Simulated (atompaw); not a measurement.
# How hard is this chlorine (Cl) PAW (atompaw) potential?

chlorine (Cl), PAW, made with atompaw 4.2.0.5 (PBEsol, scalar-relativistic). Core [Ne], reference 3s2 3p5. Waves: 3s (bound): rc 1.70 bohr; 3s channel at -0.85 Ry: rc 1.70 bohr; 3p (bound): rc 1.70 bohr; 3p channel at 3.75 Ry: rc 1.70 bohr. Local part: bessel scheme, radius 1.55 bohr. Core correction: smooth core density matched at 1.00 bohr. Augmentation charge: sinc compensation charge, radius 1.35 bohr; PAW radius 1.70 bohr; waves and projectors: custom polynom2 7 10 vanderbiltortho.

The pseudo-atom Hamiltonian at the reference potential is diagonalised in spherical Bessel functions j_l(qr) that vanish at 20 bohr, with q² up to the cutoff. All-electron valence levels (Ry): 3s -1.5154, 3p -0.6293.

How do the lowest levels (Ry) of each channel move with the cutoff, and are there ghosts?

```csv
cutoff (Ry),s #1,s #2,p #1,p #2,d #1,d #2,f #1,f #2,Σ f·Δε (mRy)
8,-1.5144,-0.0195,-0.5581,0.0365,0.0751,0.1704,0.1189,0.2559,358.0
10,-1.5151,-0.0196,-0.5962,0.0358,0.0751,0.1703,0.1189,0.2559,166.0
12,-1.5151,-0.0196,-0.6161,0.0355,0.0751,0.1702,0.1189,0.2559,66.2
15,-1.5152,-0.0196,-0.6270,0.0353,0.0751,0.1702,0.1189,0.2559,11.9
18,-1.5154,-0.0196,-0.6288,0.0352,0.0751,0.1702,0.1189,0.2559,2.7
21,-1.5154,-0.0196,-0.6292,0.0352,0.0751,0.1702,0.1189,0.2559,0.5
25,-1.5154,-0.0196,-0.6293,0.0352,0.0751,0.1702,0.1189,0.2559,0.1
30,-1.5154,-0.0196,-0.6293,0.0352,0.0751,0.1702,0.1189,0.2559,0.1
400,-1.5154,-0.0196,-0.6293,0.0352,0.0751,0.1702,0.1189,0.2559,0.0
```

Result: no extra level below or beside the all-electron valence levels (s, p, d, f tested); 10 mRy is reached at 18 Ry and 1 mRy at 21 Ry.

Time and hardware: the atompaw run behind this took 1.5 s of wall time on one thread (processor not recorded).
